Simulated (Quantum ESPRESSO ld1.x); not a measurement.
All-electron atom: Bk2+ in [Xe] 4f14 5d10 5f9 6s1.75 6p6 6f0.25 (fractional occupations, a model configuration). Calculated with ld1.x of Quantum ESPRESSO 7.5: non-relativistic Kohn-Sham, LDA (Slater exchange, VWN5 correlation), spin-polarised, spherical densities, point nucleus; open shells are filled with parallel spins first; relativity is left out, which matters for an element this heavy.

X-ray form factor f0, the Fourier transform of the density (f0(0) = 95):

sin(theta)/lambda (1/angstrom)  f0 (electrons)
0.05                                    93.842
0.1                                     90.936
0.15                                    86.861
0.2                                     82.135
0.25                                    77.283
0.3                                     72.650
0.4                                     64.526
0.5                                     57.832
0.6                                     52.200
0.8                                     43.309
1                                       36.841
1.25                                    30.718
1.5                                     25.643
2                                       18.090

Run time: the run behind this took 1.3 s of wall time on one thread (processor not recorded).
